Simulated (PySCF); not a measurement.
Family: adamantane-like sesquioxide and sesquichalcogenide cages. Gas-phase values, no solvent. Each species was relaxed from one start; no search for lower structures was made at this level. Multiplicities of some members were assumed. In the def2 sets, heavy atoms carry core potentials. All members: neutral, multiplicity 1. Level: B3LYP-D3(BJ)/def2-SVP (PySCF). B3LYP has the VWN-RPA correlation part, as in Gaussian. Delta-SCF ions had no search for a lower state.  The removal energy is E(N − 1 electrons) − E(N electrons) at the parent's geometry; ε(HOMO) is measured against the vacuum level.

| species | −ε(HOMO) (eV) | vertical ionisation energy (Delta-SCF) (eV) |
|---|---|---|
| Sc4O6 | 6.18 | 8.12 |
| Bi4O6 | 6.90 | 8.58 |
| Sb4S6 | 7.01 | 8.55 |
| Sb4O6 | 7.28 | 9.02 |
| Al4O6 | 7.62 | 9.69 |
| Ga4O6 | 7.90 | 9.89 |
| P4O6 | 7.97 | withheld |
| B4O6 | 8.70 | 11.19 |

Fit vertical ionisation energy (Delta-SCF) = a + b·x to the 7 complete rows by least squares, with x = −ε(HOMO) in eV. Give a, b and the rms residual, and predict the withheld value.

Means of the 7 rows: x̄ = 7.37, ȳ = 9.2914 eV. Σ(x − x̄)² = 3.887 and Σ(x − x̄)(y − ȳ) = 4.9617, so b = 1.276 and a = ȳ − b·x̄ = -0.113 eV. The rms residual is 0.204 eV. At x = 7.97 the line gives 10.06 eV. The run for P4O6 gave 10.01 eV, so the line is off by 0.05 eV, within twice the rms residual.

Codes: PySCF.
